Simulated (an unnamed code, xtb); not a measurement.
Molecule: C3H3 (charge 0, doublet). SMILES: [CH]1[CH][CH]1

Atoms: C1, C2, C3, H4, H5, H6. Bonds: C1-C2, C1-C3, C1-H4, C2-C3, C2-H5, C3-H6.

Optimised bond lengths (Å) and angles (degrees) at several levels: GFN-FF with xtb; PBE0/def2-TZVP with the unnamed code; MP2/def2-TZVP with the unnamed code.

```csv
coordinate,GFN-FF,PBE0/def2-TZVP,MP2/def2-TZVP
C1-C2,1.359,1.451,1.459
C1-C3,1.358,1.307,1.319
C1-H4,1.083,1.077,1.076
C2-H5,1.083,1.090,1.088
C2-C1-C3,60.0,63.2,63.1
C2-C1-H4,151.5,148.3,148.3
```
